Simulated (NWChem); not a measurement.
System: CH₃BO; SMILES of its parts B.[C-]#[O+]

```xyz
6

B      0.0000     0.0000    -1.3365
H      0.8349     0.8349    -1.6440
H      0.3056    -1.1406    -1.6440
H     -1.1406     0.3056    -1.6440
O      0.0000     0.0000     1.3147
C      0.0000     0.0000     0.1828
```
Atoms are numbered in this order, from 1.

Program: NWChem. Medium grid unless said otherwise, to which SCAN and Minnesota functionals are sensitive. Coordinates come from a PBE0/def2-SVP optimisation.

Problem. Order these by “dipole (D)”, lowest first: MN15-L/def2-TZVP; B3LYP/def2-TZVP; N12/def2-TZVP; PW91/def2-TZVP.

Solution. N12/def2-TZVP (1.07), PW91/def2-TZVP (1.25), B3LYP/def2-TZVP (1.37), MN15-L/def2-TZVP (1.46)
